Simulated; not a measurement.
Program: an electronic-structure code.

The input (input.yaml):

```yaml
crystal:
  lattice:
    - [6.32, 0.0, 0.0]
    - [0.0, 6.32, 0.0]
    - [0.0, 0.0, 6.32]
  atoms:
    - { symbol: W, position: [-0.05579411, 0.00675459, -0.00022977] }
    - { symbol: W, position: [0.55697911, 0.00675388, -0.00022887] }
    - { symbol: W, position: [0.00169956, 0.50680141, -0.00022355] }
    - { symbol: W, position: [0.00170174, 0.00681841, 0.49977419] }
    - { symbol: W, position: [0.25057897, 0.2609057, 0.25386525] }
    - { symbol: W, position: [0.49944231, 0.5068051, -0.00022548] }
    - { symbol: W, position: [0.49943844, 0.00681439, 0.49977493] }
    - { symbol: W, position: [0.75057114, 0.26762233, 0.26059131] }
    - { symbol: W, position: [0.0025313, 0.50682947, 0.49977602] }
    - { symbol: W, position: [0.25056702, 0.75278294, 0.25380241] }
    - { symbol: W, position: [0.25057998, 0.26090929, 0.74567063] }
    - { symbol: W, position: [0.49859918, 0.506812, 0.49977573] }
    - { symbol: W, position: [0.75056952, 0.7459747, 0.26062119] }
    - { symbol: W, position: [0.75057062, 0.26763157, 0.7389596] }
    - { symbol: W, position: [0.25056878, 0.75279612, 0.74576537] }
    - { symbol: W, position: [0.75056969, 0.7459806, 0.7389308] }
    - { symbol: Li, position: [0.25059337, 0.00701188, -0.00021435] }
basis:
  ecutwfc: 420.0
kpoints:
  mp_grid: { grid: [3, 3, 3] }
hamiltonian:
  xc: pbe
scf:
  occupations: { method: fermi_dirac, width: 0.05 }
  lower_state_search: "off"
  max_iter: 52
neb:
  images: 3
  f_tol: 0.03
  initial_path: idpp
  max_iterations: 8
  optimiser: fire
  final_atoms:
    - { symbol: W, position_ang: [-0.00414297, 0.00070193, 0.011229] }
    - { symbol: W, position_ang: [0.50396391, 0.00070296, 0.01122988] }
    - { symbol: W, position_ang: [-0.01089849, 0.50068189, 0.01797869] }
    - { symbol: W, position_ang: [-0.00407346, 0.00069163, 0.50318088] }
    - { symbol: W, position_ang: [0.24990558, 0.24955303, 0.25717294] }
    - { symbol: W, position_ang: [0.51071052, 0.50068793, 0.01797094] }
    - { symbol: W, position_ang: [0.50389022, 0.00068845, 0.50318403] }
    - { symbol: W, position_ang: [0.74990575, 0.24868331, 0.25719587] }
    - { symbol: W, position_ang: [-0.01090609, 0.50068768, 0.49636527] }
    - { symbol: W, position_ang: [0.24990867, 0.75182275, 0.2571645] }
    - { symbol: W, position_ang: [0.2498943, 0.3070317, 0.75713734] }
    - { symbol: W, position_ang: [0.51072142, 0.50068685, 0.49636844] }
    - { symbol: W, position_ang: [0.74990224, 0.75269976, 0.25720537] }
    - { symbol: W, position_ang: [0.74990731, 0.24954812, 0.75718231] }
    - { symbol: W, position_ang: [0.24988236, 0.69431582, 0.75719984] }
    - { symbol: W, position_ang: [0.74990908, 0.75182839, 0.75717267] }
    - { symbol: Li, position_ang: [0.24992004, 0.00067, -0.2426613] }
  order_check: true
```

Command:

```bash
$ dft run input.yaml --threads 4 --pin off --max-ram 10240MiB --backend cpu --events-out ev --progress --plain --runs-dir out
```

What does the program answer?

The input was rejected before any iteration.

```
Error: 17 input errors — fix all and re-run
  1. invalid value for `neb.final_atoms`: atom 0 takes position alone, and under basis.gaussian position_ang alone
  2. invalid value for `neb.final_atoms`: atom 1 takes position alone, and under basis.gaussian position_ang alone
  3. invalid value for `neb.final_atoms`: atom 2 takes position alone, and under basis.gaussian position_ang alone
  4. invalid value for `neb.final_atoms`: atom 3 takes position alone, and under basis.gaussian position_ang alone
  5. invalid value for `neb.final_atoms`: atom 4 takes position alone, and under basis.gaussian position_ang alone
  6. invalid value for `neb.final_atoms`: atom 5 takes position alone, and under basis.gaussian position_ang alone
  7. invalid value for `neb.final_atoms`: atom 6 takes position alone, and under basis.gaussian position_ang alone
[...]
 15. invalid value for `neb.final_atoms`: atom 14 takes position alone, and under basis.gaussian position_ang alone
 16. invalid value for `neb.final_atoms`: atom 15 takes position alone, and under basis.gaussian position_ang alone
 17. invalid value for `neb.final_atoms`: atom 16 takes position alone, and under basis.gaussian position_ang alone
```

The PBE path search behind this (17 atoms in its input) lasted 0.03 s of wall time on 4 threads of AMD EPYC 9R14 (Zen 4). The host was shared, and the program was a development build.
